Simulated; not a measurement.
**A basis-limit estimate, worked out**

An elementary step of CH$_{4}$F$_{2}$OSi, closed shell (CH₄F₂OSi ([CH3][Si]([OH])([F])[F]) → SiOF₂ ([O][Si]([F])[F]) + CH₄; bonds formed: C2–H4; bonds broken: Si1–C2, O3–H4). “Start” is the structure reached by relaxing down from the saddle towards the reactants; PBE0-D4/def2-TZVP structures. The saddle:

```
9
angstrom
Si -0.8229 0.1506 0.7117
C 0.7863 -0.1138 -0.5791
O -1.8925 -0.1671 -0.3487
H -0.4764 -0.2334 -0.8455
F -0.5602 1.5952 1.2824
F -0.4697 -0.8143 1.9062
H 1.3178 -0.8633 0.0078
H 1.2394 0.8742 -0.5088
H 0.8783 -0.4279 -1.6261
```

Program: an electronic-structure code. Basis: def2-TZVPP and def2-QZVPP. Cores are frozen in the correlated methods.

Energies in eV:

| quantity | saddle | start |
| --- | --- | --- |
| Hartree–Fock, triple zeta (X = 3) | -16411.43167 | -16415.30012 |
| Hartree–Fock, quadruple zeta (X = 4) | -16412.12181 | -16415.97994 |
| MP2 correlation, X = 3 | -28.84105 | -28.02540 |
| MP2 correlation, X = 4 | -31.29257 | -30.47588 |
| CCSD(T) correlation, X = 3 | -30.18179 | -29.47274 |

Problem. Work out the barrier at the basis limit: extrapolate Hartree–Fock as E(X) = E∞ + A exp(−7.88 √X) and the MP2 correlation as E(X) = E∞ + B X^−2.97 (the exponents that Neese and Valeev fitted for def2-TZVPP and QZVPP), then add CCSD(T) − MP2 in triple zeta.

Solution. Each step is linear, so take the differences first (saddle − start): Hartree–Fock 3.86845 (X = 3) and 3.85813 (X = 4); MP2 correlation -0.81565 and -0.81669; CCSD(T) correlation -0.70905.
Two points give E∞ = E(4) + w [E(4) − E(3)], with w = 1/(exp(7.88 (2 − √3)) − 1) = 0.1377 for Hartree–Fock and w = 1/((4/3)^2.97 − 1) = 0.7407 for the correlation.
Hartree–Fock: 3.85813 + 0.1377 × (-0.01032) = 3.8567 eV.
MP2 correlation: -0.81669 + 0.7407 × (-0.00104) = -0.8175 eV.
CCSD(T) − MP2: -0.70905 − (-0.81565) = 0.1066 eV.
Sum: 3.8567 + (-0.8175) + 0.1066 = 3.1458 eV, or 72.54 kcal/mol. Plain CCSD(T) in triple zeta gives 3.1594 eV, so the larger basis shifts the result by -0.0136 eV.

No T1 diagnostic of these runs exceeds 0.015.

Labels in which every atom is bracketed show which atoms are joined, not bond orders.

For scale, one of the runs: CCSD(T)/def2-TZVPP, 222 basis functions, launched by `dft run in.yaml --threads 4 --pin off --events-out ev --progress --plain --max-ram 9574MiB`. Hardware: 4 CPU threads of an Intel Xeon, shared host. Wall time 2.1 min; peak host memory 3.7 GiB.
